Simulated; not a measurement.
Consider the redistribution: `C[SiH2]N(C)C` + `[SiH3]OBCl` → `CN(C)[SiH3]` + `CB(Cl)O[SiH3]`.

Isolated molecules relaxed with PBE0-D4/def2-TZVP; ΔE leaves out vibrations. CCSD(T)/CBS adds triple-zeta CCSD(T) − MP2 to the extrapolated MP2 energy (def2 sets, frozen cores). This one scheme is used for every species. Functionals use def2-TZVPP. One conformer a species, not always the lowest.

`C[SiH2]N(C)C`:

Z-matrix (Å, degrees):
```
C
Si 1 1.866
H 1 1.092 2 111.2
H 1 1.092 2 112.0 3 121.6
H 1 1.093 2 109.4 3 -119.6
N 2 1.723 1 110.9 3 -54.4
H 2 1.500 1 107.6 3 -179.7
H 2 1.489 1 111.3 3 63.4
C 6 1.442 2 121.4 1 -47.8
C 6 1.442 2 120.5 1 159.2
H 9 1.092 6 110.8 2 28.1
H 9 1.097 6 110.5 2 147.1
H 9 1.101 6 112.7 2 -92.9
H 10 1.092 6 110.4 2 -27.2
H 10 1.101 6 112.8 2 93.6
H 10 1.098 6 110.5 2 -146.3
```

`[SiH3]OBCl`:

Cartesian coordinates in Å:
```
Si -1.041 0.609 -0.089
O 0.615 0.458 -0.229
B 1.455 -0.549 0.020
Cl 0.852 -2.100 0.624
H -1.444 0.410 1.323
H -1.356 1.986 -0.528
H -1.710 -0.381 -0.966
H 2.628 -0.434 -0.156
```

`CN(C)[SiH3]`:

```xyz
13

C     0.810    1.226   -0.087
N     0.111   -0.032   -0.181
C    -1.061    0.018   -1.020
Si    0.269   -1.224    1.046
H     0.199    2.019    0.370
H     1.108    1.573   -1.084
H     1.718    1.115    0.510
H    -0.793    0.346   -2.032
H    -1.827    0.711   -0.640
H    -1.515   -0.972   -1.102
H    -0.520   -0.968    2.293
H     1.701   -1.292    1.437
H    -0.200   -2.520    0.488
```

`CB(Cl)O[SiH3]`:

Z-matrix (Å, degrees):
```
C
B 1 1.557
H 1 1.094 2 110.4
H 1 1.094 2 110.3 3 116.7
H 1 1.091 2 112.1 3 -121.7
Cl 2 1.791 1 119.0 3 -58.1
O 2 1.343 1 122.9 3 122.0
Si 7 1.665 2 132.3 1 179.9
H 8 1.481 7 105.6 2 -179.9
H 8 1.482 7 110.1 2 61.1
H 8 1.482 7 110.1 2 -61.0
```

```
     level  ΔE (eV)
r2SCANh-D4    -0.10
       PBE    -0.10
```

Problem. What does CCSD(T)/CBS give? (Estimate.)

Solution. The program gave: -0.07 eV. The listed levels differ from it by -0.03, -0.03 eV.

Problem. What do rigid-rotor, harmonic-oscillator terms from PBE0-D4/def2-TZVP frequencies (298.15 K, 1 bar) make of the CCSD(T)/CBS value? (Estimate.)

Solution. Computed: ΔZPE = -0.03 eV, ΔH = -0.10 eV, ΔS = 3 J/(mol·K), ΔG = -0.10 eV.

Largest T1 diagnostic among the species: 0.012.

Leaving LDA and LC-ωPBE aside and taking each functional with its dispersion term where it has one, the values, not all of them listed here, spread over 0.05 eV, from B97M-V to BLYP-D4. At CCSD(T), def2-SVP lies −0.10 eV from the extrapolated value and def2-TZVPP −0.01 eV. In def2-TZVPP, CCSD(T) changes the Hartree–Fock value by +0.04 eV (the triples alone add +0.01 eV) and MP2 changes it by +0.05 eV.

CCSD(T)/CBS has its own doubt, a few kJ/mol and more with outer-core shells, so smaller differences from it don't rank the levels.

Wall-clock times of runs on species here (8 to 16 atoms): BLYP-D4/def2-TZVPP single point (4 runs), 1.3 to 3.1 s each on 2 to 4 threads, plus one NVIDIA H100 GPU for one of the runs; r2SCANh-D4/def2-TZVPP single point (4 runs), 3 to 12 s each on 2 to 4 threads, plus one NVIDIA H100 GPU for one of the runs; B97M-V/def2-TZVPP single point (4 runs), 3.6 to 11 s each on 2 to 4 threads, plus one NVIDIA H100 GPU for one of the runs; PBE0-D4/def2-TZVP vibrational analysis (4 runs), 93 s to 3.2 min each on 2 to 4 threads, plus one NVIDIA H100 GPU for one of the runs. They ran on AMD EPYC 7R13 or Intel Xeon Platinum 8581C (where recorded). Some hosts and some GPUs were shared, so the times are rough. The program was a development build.
